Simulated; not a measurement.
A set of 12 reactions (group exchange), with CCSD(T)/CBS values in kJ/mol:

```csv
reaction,ΔE
`[F][Ge][Cl]` + `CN=C(O)O` → `[OH][Ge][F]` + `C/N=C(/O)Cl`,40.0
`[F][SnH2][F]` + CH₄ → `[CH3][SnH2][F]` + H–F,69.8
`[OH][GeH]([GeH3])[GeH3]` + `NBCF` → `N[B]([GeH3])CF` + `[OH][GeH2][GeH3]`,50.1
`[CH3][AlH][B](F)[GeH3]` + `CC=N` → `[CH3][AlH][CH]=N` + `C[B](F)[GeH3]`,-67.9
`C[SiH2]Cl` + `BN(C)[SiH3]` → `BN([SiH3])[SiH2]C` + `CCl`,45.6
`B[SiH2][CH]1[NH][AlH]1` + GeH₄ → `B[SiH2][GeH3]` + `[CH2]1[NH][AlH]1`,-23.8
`C[Se][SiH3]` + `CC1N=C1S` → `C[Se][SiH2]S` + `CC1C=N1`,-83.5
`NB(Cl)Cl` + `C[NH][InH][OH]` → `[OH][InH][B](Cl)Cl` + `CNN`,302.4
`CN[SiH](O)Br` + `C=CCC` → `CN[SiH](C)O` + `C=CCBr`,112.0
`O=C1OC1F` + SiH₄ → `O=C1OC1[SiH3]` + H–F,-72.1
`CS[Si](F)(F)F` + `N#C[SiH](F)F` → `C[Si](F)(F)C#N` + `F[Si](F)(F)S`,-74.0
`[CH3][GeH]([NH2])[F]` + BH₃ → `[BH2][GeH]([CH3])[NH2]` + H–F,96.0
```

Calculated with an electronic-structure code (gas phase, PBE0-D4/def2-TZVP geometries, no zero-point term in ΔE). CCSD(T)/CBS is the MP2 limit (def2-TZVPP, def2-QZVPP) plus CCSD(T) − MP2 in def2-TZVPP, frozen cores. This one scheme is used for every species. DFT in def2-TZVPP. B3LYP here is the variant with VWN-RPA as its local correlation; programs differ in this. Elements past krypton have def2 core potentials. For Br, Ge, In, Se, Sn outer-core shells are correlated without core-valence functions, which leaves a few kJ/mol of doubt a bond. Scalar relativity is left out up to krypton. One conformer a species, not always the lowest.

(1) Give the mean, mean absolute and largest difference (level minus CCSD(T)/CBS, kJ/mol) for: PBE-D4, B3LYP-D4, ωB97M-V, r2SCAN, PBE0, B3LYP, HF/def2-TZVPP, CCSD(T)/def2-TZVPP, HF/def2-QZVPP, MP2/def2-QZVPP, SCS-MP2/def2-QZVPP, HF/CBS(def2), MP2/CBS(def2), CCSD/CBS(def2). (An estimate is asked.)

The largest T1 diagnostic in the set is 0.016, for `O=C1OC1F` (customary mark 0.02).

CCSD(T)/CBS is a level of theory with its own doubt, and the functionals carry their triple-zeta basis error, so these figures describe this set and don't rank the functionals.

Answers

(1) The calculation gave: 
```csv
level,mean,mean absolute,largest
PBE-D4,1.0,8.3,-23.6
B3LYP-D4,3.7,6.2,15.6
ωB97M-V,2.8,5.3,15.6
r2SCAN,4.4,7.0,19.6
PBE0,2.4,7.1,17.8
B3LYP,5.2,9.0,22.8
HF/def2-TZVPP,11.1,11.2,35.5
CCSD(T)/def2-TZVPP,0.6,2.5,9.1
HF/def2-QZVPP,11.6,11.8,37.7
MP2/def2-QZVPP,0.7,4.4,12.0
SCS-MP2/def2-QZVPP,2.7,4.2,12.7
HF/CBS(def2),11.7,11.8,38.1
MP2/CBS(def2),0.2,4.7,13.2
CCSD/CBS(def2),0.8,1.5,4.3
```

Wall times of runs on species here (2 to 15 atoms): PBE-D4/def2-TZVPP single point (46 runs), 0.2 to 15 s each on 2 to 4 threads, plus one NVIDIA H100 GPU for one of the runs; B97M-V/def2-TZVPP single point (38 runs), 0.45 to 31 s each on 2 to 4 threads, plus one NVIDIA H100 GPU for one of the runs; MP2/def2-QZVPP single point (39 runs), 3.6 to 42 s each on 2 to 4 threads, plus one NVIDIA H100 GPU for 3 of the runs; PBE0-D4/def2-TZVP vibrational analysis (37 runs), 1.2 s to 4 min each on 2 to 4 threads, plus one NVIDIA H100 GPU for one of the runs. They ran on various AMD EPYC, Arm Neoverse and Intel Xeon processors (where recorded). Some hosts and some GPUs were shared with other jobs. The program was a development build.
